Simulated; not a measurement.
Question: Species: Hs II. Configuration: [Rn] 5f14 6d5 7s2 (the NIST ground configuration). Calculated with a radial shooting solver on a logarithmic mesh with Libxc functionals: Dirac Kohn-Sham, Slater X-alpha with alpha = 0.667, spin-unpolarised, spherical densities, finite nucleus; open shells are shared between the two j in proportion to 2j + 1; Fermi nuclear charge, rms radius 5.97 fm (estimated from 0.836 A^(1/3) + 0.57 fm).

Spin-orbit splittings of the eigenvalues, e(l+1/2) - e(l-1/2), with zeta = 2 splitting/(2l+1) and mean radii in bohr:

shell  occ.  splitting (eV)  zeta (eV)  <r> j=l-1/2  <r> j=l+1/2
2p        6            8822       5882      0.03388      0.04655
3p        6            2115       1410       0.1057       0.1283
3d       10           378.2      151.3       0.1095       0.1158
4p        6           593.6      395.7       0.2405       0.2824
4d       10           99.55      39.82       0.2743       0.2857
4f       14               ?          ?       0.2656       0.2709
5p        6           165.4      110.3       0.4977       0.5825
5d       10           23.85      9.542       0.6225       0.6493
5f       14           4.498      1.285       0.7938       0.8146
6p        6           30.70      20.47        1.111        1.360
6d        5           2.127     0.8510        1.891        2.036

Estimate the 4f splitting.

Answer: 28.83 eV (zeta = 8.237 eV).

The run behind this took 0.21 s (wall time) on one thread (processor not recorded).
